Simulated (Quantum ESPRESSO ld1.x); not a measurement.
The francium ion Fr36+, configuration [Kr] 4d10 4f5. All-electron calculation, non-relativistic Kohn-Sham, LDA (Slater exchange, VWN5 correlation), spin-unpolarised, spherical densities, point nucleus; relativity is left out, which matters for an element this heavy. Program: ld1.x of Quantum ESPRESSO 7.5. Some entries of the table are withheld. Estimate them.

| orbital | occ. | eigenvalue (hartree) | r(max) (bohr) |
|---|---|---|---|
| 1s | 2 | -3333.0786 | 0.012 |
| 2s | 2 | -611.5272 | 0.063 |
| 2p | 6 | -592.2079 | 0.049 |
| 3s | 2 | -186.9700 | (1) |
| 3p | 6 | -177.7278 | 0.159 |
| 3d | 10 | -160.4693 | 0.124 |
| 4s | 2 | -77.1213 | 0.361 |
| 4p | 6 | -72.9208 | 0.358 |
| 4d | 10 | -65.2164 | (2) |
| 4f | 5 | -55.0788 | 0.284 |

Answer. 
(1) 3s r(max) (bohr): 0.169
(2) 4d r(max) (bohr): 0.344

Timing: the run behind this needed 1.4 s of wall time on one thread (processor not recorded).
